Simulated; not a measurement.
A set of 12 reactions (substitution), with CCSD(T)/CBS values in kJ/mol:

```json
{"reaction": "`FC[SiH](F)F` + `[SH][SnH2][Cl]` → `FC[S][SnH2][Cl]` + `F[SiH2]F`", "ΔE": "24.7"}
{"reaction": "`NC([SiH3])N[SiH3]` + H₂S → `NC(S)N[SiH3]` + SiH₄", "ΔE": "3.6"}
{"reaction": "`[OH][Ga]([OH])[CH2]F` + `O[SiH2]O` → `O[SiH2]OCF` + `[OH][GaH][OH]`", "ΔE": "28.6"}
{"reaction": "`CC[SiH2][AlH2]` + `CSS` → `CCSSC` + `[AlH2][SiH3]`", "ΔE": "15.7"}
{"reaction": "`C[N]=[Ta]([NH2])([NH2])[NH2]` + `[OH][GeH2][SeH]` → `C[O][GeH2][SeH]` + `[NH]=[Ta]([NH2])([NH2])[NH2]`", "ΔE": "34.6"}
{"reaction": "`C[Si](O)([SiH3])S` + `C=C(O)S` → `C=C(O)SC` + `O[SiH]([SiH3])S`", "ΔE": "57.0"}
{"reaction": "`COC(C)(F)F` + `S[SiH](Cl)Cl` → `CS[SiH](Cl)Cl` + `COC(F)F`", "ΔE": "29.5"}
{"reaction": "`CC(=O)CC(C)=O` + `O[Si](F)(Cl)Cl` → `CC(=O)O[Si](F)(Cl)Cl` + `CC(C)=O`", "ΔE": "-21.0"}
{"reaction": "`BC(F)OC=O` + H–F → `BC(F)F` + `O=CO`", "ΔE": "7.3"}
{"reaction": "`CO[SiH]([SiH3])S` + `CC[Si]S` → `CC[Si]SC` + `O[SiH]([SiH3])S`", "ΔE": "-34.8"}
{"reaction": "`CN(C)C(=O)C(C)(C)C` + `[OH][Ge][Cl]` → `CC(C)(C)[O][Ge][Cl]` + `CN(C)C=O`", "ΔE": "16.4"}
{"reaction": "`CCCCN` + `OC(F)F` → `CCOC(F)F` + `CCN`", "ΔE": "38.0"}
```

Isolated molecules relaxed with PBE0-D4/def2-TZVP; ΔE leaves out vibrations. CBS: MP2 limit from def2 TZ/QZ plus the TZ coupled-cluster correction, frozen cores. This one scheme is used for every species. DFT in def2-TZVPP. Elements past krypton have def2 core potentials. For Ga, Ge, Se, Sn, Ta outer-core shells are correlated without core-valence functions, which leaves a few kJ/mol of doubt a bond. Scalar relativity is left out up to krypton. One conformer a species, not always the lowest.

Problem. Give the mean, mean absolute and largest difference (level minus CCSD(T)/CBS, kJ/mol) for: PBE-D4, r2SCAN-D4, PBE0-D4, ωB97X-V, r2SCAN, PBE0, SCS-MP2/def2-TZVPP, CCSD(T)/def2-TZVPP, HF/def2-QZVPP, MP2/def2-QZVPP, SCS-MP2/def2-QZVPP, HF/CBS(def2), MP2/CBS(def2), CCSD/CBS(def2). (Estimate.)

Solution. The program gave:
| level | mean | mean absolute | largest |
| --- | --- | --- | --- |
| PBE-D4 | -3.1 | 3.5 | -9.4 |
| r2SCAN-D4 | -2.8 | 4.0 | -10.5 |
| PBE0-D4 | -1.8 | 2.9 | -8.9 |
| ωB97X-V | -2.9 | 4.6 | -11.5 |
| r2SCAN | -3.1 | 4.4 | -11.9 |
| PBE0 | -2.2 | 4.3 | -13.0 |
| SCS-MP2/def2-TZVPP | -1.5 | 3.1 | -5.5 |
| CCSD(T)/def2-TZVPP | -0.3 | 2.0 | -5.3 |
| HF/def2-QZVPP | -7.0 | 12.6 | -22.8 |
| MP2/def2-QZVPP | 0.7 | 3.5 | 9.1 |
| SCS-MP2/def2-QZVPP | -1.3 | 2.4 | 5.1 |
| HF/CBS(def2) | -7.0 | 12.6 | -22.9 |
| MP2/CBS(def2) | 0.9 | 4.2 | 9.0 |
| CCSD/CBS(def2) | 0.2 | 1.5 | 3.1 |

The largest T1 diagnostic in the set is 0.018, for `[NH]=[Ta]([NH2])([NH2])[NH2]` (customary mark 0.02).

CCSD(T)/CBS is a level of theory with its own doubt, and the functionals carry their triple-zeta basis error, so these figures describe this set and don't rank the functionals.

Wall times of runs on species here (2 to 24 atoms): PBE-D4/def2-TZVPP single point (47 runs), 0.2 to 14 s each on 2 to 8 threads, plus one NVIDIA H100 GPU for 6 of the runs; r2SCAN-D4/def2-TZVPP single point (47 runs), 0.45 to 18 s each on 2 to 8 threads, plus one NVIDIA H100 GPU for 6 of the runs; wB97X-V/def2-TZVPP single point (47 runs), 0.4 to 25 s each on 2 to 8 threads, plus one NVIDIA H100 GPU for 6 of the runs; MP2/def2-QZVPP single point (39 runs), 4.9 to 96 s each on 2 to 8 threads, plus one NVIDIA H100 GPU for 8 of the runs; PBE0-D4/def2-TZVP relaxation (47 runs), 0.6 s to 4.1 min each on 2 to 8 threads, plus one NVIDIA H100 GPU for 8 of the runs; PBE0-D4/def2-TZVP vibrational analysis (34 runs), 1.2 s to 10 min each on 2 to 8 threads, plus one NVIDIA H100 GPU for 4 of the runs. They ran on various AMD EPYC, Arm Neoverse and Intel Xeon processors (where recorded). Some hosts and some GPUs were shared, and the program was a development build.
